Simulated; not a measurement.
Program: an electronic-structure code.

input.yaml

```yaml
crystal:
  lattice:
    - [7.398, 0.0, 0.0]
    - [-3.699, 6.406856, 0.0]
    - [0.0, 0.0, 11.0]
  atoms:
    - { symbol: C, position: [-0.00497473, -0.01037472, 0.09524397] }
    - { symbol: C, position: [0.21594235, 0.10133402, 0.09520038] }
    - { symbol: C, position: [-0.00497313, 0.32226256, 0.09522924] }
    - { symbol: C, position: [0.21595215, 0.43148067, 0.09517324] }
    - { symbol: C, position: [-0.00734427, 0.65475705, 0.09516998] }
    - { symbol: C, position: [0.21560405, 0.76623033, 0.09123891] }
    - { symbol: C, position: [0.32741605, -0.01013858, 0.09125743] }
    - { symbol: C, position: [0.55104158, 0.10165715, 0.09122103] }
    - { symbol: C, position: [0.32765839, 0.32226218, 0.09523322] }
    - { symbol: C, position: [0.55080796, 0.43383072, 0.09521527] }
    - { symbol: C, position: [0.32741962, 0.65441605, 0.09122882] }
    - { symbol: C, position: [0.55104946, 0.76623066, 0.09124274] }
    - { symbol: C, position: [0.66287152, -0.01013679, 0.09125556] }
    - { symbol: C, position: [0.88581604, 0.10133516, 0.09519795] }
    - { symbol: C, position: [0.6625131, 0.32460194, 0.09514989] }
    - { symbol: C, position: [0.88344607, 0.43383059, 0.09521434] }
    - { symbol: C, position: [0.66252434, 0.6547563, 0.09517294] }
    - { symbol: C, position: [0.88344955, 0.76647461, 0.09523] }
    - { symbol: Ru, position: [0.4392196, 0.87800972, 0.24376159] }
basis:
  ecutwfc: 420.0
kpoints:
  mp_grid: { grid: [2, 2, 1] }
hamiltonian:
  xc: pbe
  dispersion: d3bj
  pseudopotentials: { kind: paw, paw: { folder: soft_1 } }
scf:
  occupations: { method: fermi_dirac, width: 0.05 }
  lower_state_search: "off"
  max_iter: 98
neb:
  images: 5
  f_tol: 0.03
  initial_path: linear
  max_iterations: 8
  final_atoms:
    - { symbol: C, position_ang: [-0.00414233, -0.01191037, 0.09517294] }
    - { symbol: C, position_ang: [0.21678288, 0.09980794, 0.09523] }
    - { symbol: C, position_ang: [-0.00379515, 0.32319654, 0.09125556] }
    - { symbol: C, position_ang: [0.21914937, 0.43466849, 0.09519795] }
    - { symbol: C, position_ang: [-0.00415357, 0.65793527, 0.09514989] }
    - { symbol: C, position_ang: [0.2167794, 0.76716392, 0.09521434] }
    - { symbol: C, position_ang: [0.32598906, -0.01190962, 0.09516998] }
    - { symbol: C, position_ang: [0.54893738, 0.09956366, 0.09123891] }
    - { symbol: C, position_ang: [0.3283586, 0.32295861, 0.09524397] }
    - { symbol: C, position_ang: [0.54927568, 0.43466735, 0.09520038] }
    - { symbol: C, position_ang: [0.3283602, 0.65559589, 0.09522924] }
    - { symbol: C, position_ang: [0.54928548, 0.764814, 0.09517324] }
    - { symbol: C, position_ang: [0.66075295, -0.01225062, 0.09122882] }
    - { symbol: C, position_ang: [0.88438279, 0.09956399, 0.09124274] }
    - { symbol: C, position_ang: [0.66074938, 0.32319475, 0.09125743] }
    - { symbol: C, position_ang: [0.88437491, 0.43499048, 0.09122103] }
    - { symbol: C, position_ang: [0.66099172, 0.65559551, 0.09523322] }
    - { symbol: C, position_ang: [0.88414129, 0.76716405, 0.09521527] }
    - { symbol: Ru, position_ang: [0.77255293, 1.21134305, 0.24376159] }
  order_check: true
```

Command:

```bash
$ dft run input.yaml --threads 1 --pin off --max-ram 3072MiB --backend cpu --events-out ev --progress --plain --runs-dir out
```

What does the program answer?

The input was rejected before any iteration.

```
Error: 19 input errors — fix all and re-run
  1. invalid value for `neb.final_atoms`: atom 0 takes position alone, and under basis.gaussian position_ang alone
  2. invalid value for `neb.final_atoms`: atom 1 takes position alone, and under basis.gaussian position_ang alone
  3. invalid value for `neb.final_atoms`: atom 2 takes position alone, and under basis.gaussian position_ang alone
  4. invalid value for `neb.final_atoms`: atom 3 takes position alone, and under basis.gaussian position_ang alone
  5. invalid value for `neb.final_atoms`: atom 4 takes position alone, and under basis.gaussian position_ang alone
  6. invalid value for `neb.final_atoms`: atom 5 takes position alone, and under basis.gaussian position_ang alone
  7. invalid value for `neb.final_atoms`: atom 6 takes position alone, and under basis.gaussian position_ang alone
[...]
 17. invalid value for `neb.final_atoms`: atom 16 takes position alone, and under basis.gaussian position_ang alone
 18. invalid value for `neb.final_atoms`: atom 17 takes position alone, and under basis.gaussian position_ang alone
 19. invalid value for `neb.final_atoms`: atom 18 takes position alone, and under basis.gaussian position_ang alone
```

The PBE-D3(BJ) path search behind this (19 atoms in its input) lasted 0.03 s of wall time on one thread of Arm Neoverse V1. The host was shared with other jobs. The program was a development build.
